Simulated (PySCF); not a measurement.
As2F4Ga2H4, neutral, multiplicity 1. Atoms are numbered in the order given.

```xyz
12

Ga     0.6926    -1.3213     0.0155
Ga    -0.6926     1.3213     0.0155
As    -0.4073    -3.4341    -0.0830
H      0.2548    -3.8138     1.2391
H     -1.6052    -2.8137     0.6291
F      2.4104    -0.9832     0.0278
F      0.0000     0.0000    -1.2140
As     0.4073     3.4341    -0.0830
H     -0.2548     3.8138     1.2391
H      1.6052     2.8137     0.6291
F      0.0000     0.0000     1.2449
F     -2.4104     0.9832     0.0278
```

Geometry optimised at PBE0-D3(BJ)/def2-SVP. The isomer is the one that the SMILES or the coordinates give; other isomers of the formula were not compared.

Computed with TDA-PBE0/def2-SVP run with PySCF.

Vertical excitations. Gas-phase values at a fixed geometry. State labels are in the subgroup C2.

```csv
state,symmetry,energy (eV),λ (nm),f,main pairs
S1,B,6.28,197,0.532,HOMO→LUMO 90 %
S2,A,6.49,191,0.017,HOMO−1→LUMO 86 %
S3,B,6.79,183,0.021,"HOMO→LUMO+2 60 %, HOMO→LUMO+3 14 %, HOMO−1→LUMO+4 14 %"
S4,A,6.84,181,0.000,"HOMO→LUMO+4 33 %, HOMO→LUMO+1 32 %, HOMO−1→LUMO+3 16 %, HOMO−1→LUMO+2 15 %"
S5,B,7.05,176,0.005,"HOMO→LUMO+3 43 %, HOMO→LUMO+2 26 %, HOMO−1→LUMO+1 19 %"
S6,A,7.12,174,0.002,"HOMO→LUMO+1 41 %, HOMO−1→LUMO+2 36 %, HOMO→LUMO+4 8 %"
T1,B,5.17,240,0,"HOMO→LUMO 77 %, HOMO−1→LUMO+1 16 %"
T2,A,5.30,234,0,"HOMO−1→LUMO 63 %, HOMO→LUMO+1 27 %"
```
Triplets are in the Tamm–Dancoff approximation.
